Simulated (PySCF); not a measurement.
A side-by-side comparison of computed properties.

First species: Ga(PH3)Me3, C₃H₁₂GaP.
SMILES: `[CH3][Ga]([CH3])([CH3])<-[PH3]`

Second species: C10H14F4.
Numbering: `[F:1][CH2:2][C@H:3]1[CH2:4][CH:5]=[C:6]([CH2:7][C:8]([F:9])([F:10])[F:11])[CH2:12][CH2:13][CH2:14]1` (hydrogens: H15, H16 on C2; H17 on C3; H18, H19 on C4; H20 on C5; H21, H22 on C7; H23, H24 on C12; H25, H26 on C13; H27, H28 on C14)

Levels: wB97X-D/def2-SVPD for HOMO energy, LUMO energy, HOMO–LUMO gap and static isotropic polarisability; TDDFT wB97X-D/def2-SVPD for lowest singlet excitation; TDA wB97X-D/def2-SVPD for lowest triplet excitation (Tamm–Dancoff). Geometries: PBE0-D3(BJ)/def2-SVP. Each structure is a single optimised conformer of the isolated species, non-relativistic unless stated; the electronic structure was computed with PySCF and density fitting.

Q: Which of the two has the higher HOMO–LUMO gap, and by how much?

A: The second: 10.59 eV against 10.32 eV, a difference of 0.27 eV.

Q: Which of the two has the higher T1 energy, and by how much?

A: The first: 6.36 eV against 4.14 eV, a difference of 2.22 eV.

Q: Which has the higher HOMO energy?

A: The first: -8.86 eV against -8.96 eV, a difference of 0.10 eV.

Q: Which of the two has the higher LUMO energy, and by how much?

A: The second: 1.63 eV against 1.46 eV, a difference of 0.17 eV.

Q: Which of the two has the higher static isotropic polarisability, and by how much?

A: The second: 117.5 au against 98.1 au, a difference of 19.4 au.

On the first: No computed singlet falls in the visible range (750 to 380 nm, 1.65 to 3.26 eV); S1 lies 3.34 eV above its blue end. The vertical singlet–triplet gap S1 − T1 is 0.24 eV (TDDFT singlet less Tamm–Dancoff triplet). The calculation is non-relativistic and has no spin–orbit coupling, an omission that weighs most on gallium.

On the second: No computed singlet falls in the visible range (750 to 380 nm, 1.65 to 3.26 eV); S1 lies 3.32 eV above its blue end. The 10 singlets span 6.58 to 8.65 eV, and their oscillator strengths add up to 0.38.

Timing: of two timed runs behind this (TDDFT wB97X-D/def2-SVPD; inputs of 17 to 28 atoms), the shorter needed 51 s of wall time and the longer 3.2 min, on 1 to 2 threads of Intel Xeon Platinum 8488C. The hosts were shared, so the times are rough.
